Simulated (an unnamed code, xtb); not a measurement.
## Two structures of CH2AlGe

We compare I, a doublet given by its coordinates, with II, `[CH]1=[Ge][AlH]1`, a doublet. Both are isolated molecules in the gas phase, relaxed with B3LYP-D3(BJ)/def2-SVP.

I (Å):

```json
{"atom": "C", "x (Å)": "-0.4493", "y (Å)": "-0.0320", "z (Å)": "-0.1110"}
{"atom": "Al", "x (Å)": "1.3174", "y (Å)": "0.3253", "z (Å)": "-1.0169"}
{"atom": "Ge", "x (Å)": "-1.5273", "y (Å)": "-1.6537", "z (Å)": "-0.3878"}
{"atom": "H", "x (Å)": "-0.1181", "y (Å)": "0.0792", "z (Å)": "0.9444"}
{"atom": "H", "x (Å)": "-0.9851", "y (Å)": "0.8897", "z (Å)": "-0.4262"}
```

Close contacts (Å): C1–Al2 2.02, C1–Ge3 1.97, C1–H4 1.11, C1–H5 1.11.

II (Å):

```xyz
5

C    -1.4690   -0.7991    1.1853
Al   -2.0568    0.9895    1.2238
Ge   -0.8621   -0.4498    2.9017
H    -1.4964   -1.6230    0.4613
H    -2.7616    2.2265    0.5436
```

Energies in hartree; the thermal terms are from B3LYP-D3(BJ)/def2-SVP harmonic frequencies (ideal gas, rigid rotor, one conformer each, 298.15 K, 1 atm) and include the zero-point energy:

|  | I | II |
| --- | --- | --- |
| E, CCSD(T)/def2-SVP | −2356.300478 | −2356.295516 |
| zero-point energy | 0.023198 | 0.020257 |
| H(298 K) − E | 0.028765 | 0.025692 |
| G(298 K) − E | −0.006046 | −0.008322 |

Task: Work out ΔE, ΔE₀, ΔH and ΔG for I → II in kJ/mol (1 Eh = 2625.50 kJ/mol) and the equilibrium ratio [II]/[I].

Result: 1. ΔE = −2356.295516 − (−2356.300478) = +0.004962 Eh = +13.03 kJ/mol.
2. ΔE₀ = ΔE + ΔZPE = +0.004962 + (−0.002941) Eh = +5.31 kJ/mol.
3. ΔH = ΔE + (−0.003073) Eh = +4.96 kJ/mol.
4. ΔG = ΔE + (−0.002276) Eh = +7.05 kJ/mol, so ΔS = (ΔH − ΔG)/T = −7.0 J/(mol K).
5. kT = 0.9442 mEh, so K = [II]/[I] = exp(−ΔG/kT) = exp(−2.84) ≈ 0.058.

Structure I is favoured at this temperature. An error of 4 kJ/mol in ΔG would change K by a factor of 5. Mirror images and further conformers aren't counted.

Other levels gave ΔE = +17.5 (B3LYP-D3(BJ)/def2-SVP); +53.0 (HF/def2-SVP); +3.9 (MP2/def2-SVP) kJ/mol. Open shells are spin-unrestricted, with notable spin contamination. The correlated steps freeze 15 core orbitals; the filled d shell of Ge is correlated, in a basis made for valence electrons. Programs: unnamed code.
